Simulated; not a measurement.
The nobelium ion No4+, configuration [Rn] 5f11.75 7p0.25 (fractional occupations, a model configuration). All-electron calculation, scalar-relativistic Kohn-Sham, SCAN, spin-polarised, spherical densities, finite nucleus; open shells are filled with parallel spins first (spin-orbit coupling, left out, can overturn this in heavy ions); meta-GGA in the generalised Kohn-Sham scheme; Fermi nuclear charge, rms radius 5.9 fm (estimated from 0.836 A^(1/3) + 0.57 fm). Program: a radial shooting solver on a logarithmic mesh with Libxc functionals.

Normalised radial functions P(r) = r R(r), r in bohr:

```
   r/bohr * 6s up, o 6s down, + 6p up (the largest magnitude, 1.12, reaches the edge; | marks zero, & curves that meet)
 0.001087                             + &
 0.001485                             +  &
 0.002045                             +  &
 0.002794                             +   &
 0.003817                             |+  &
 0.005256                             |+  &
 0.007181                             | +&
 0.009889                             | &
  0.01351                            &|  +
  0.01861                          &  |   +
  0.02542                        &    |    +
    0.035                        &    |   +
  0.04782                           & |+
  0.06585                          +  |   &
  0.08997                       +     |       &
   0.1239                         +   |  &
   0.1693                      &      |   +
   0.2312                   &         |        +
   0.3184                             | +&
    0.435                   +         |              &
   0.5991                   +         |   &
   0.8185           &                 |      +
    1.127  &                          |                     +
     1.54           &                 |                     +
    2.121                       &     |           +
    2.897                            &|   +
     3.99                             &+
     5.45                             &
    7.506                             &
    10.25                             &
```

6s up: eigenvalue -112.61 eV, 5 radial nodes at r = 0.0126, 0.0532, 0.138, 0.300, 0.636 bohr, <r> = 1.18 bohr, 90 % of the charge inside 1.67 bohr. 6s down: eigenvalue -111.80 eV, 5 radial nodes at r = 0.0126, 0.0532, 0.138, 0.300, 0.636 bohr, <r> = 1.18 bohr, 90 % of the charge inside 1.67 bohr. 6p up: eigenvalue -71.934 eV, 4 radial nodes at r = 0.0517, 0.146, 0.332, 0.731 bohr, <r> = 1.46 bohr, 90 % of the charge inside 2.08 bohr.

Run time: the calculation behind this needed 0.33 s of wall time on one thread (processor not recorded).
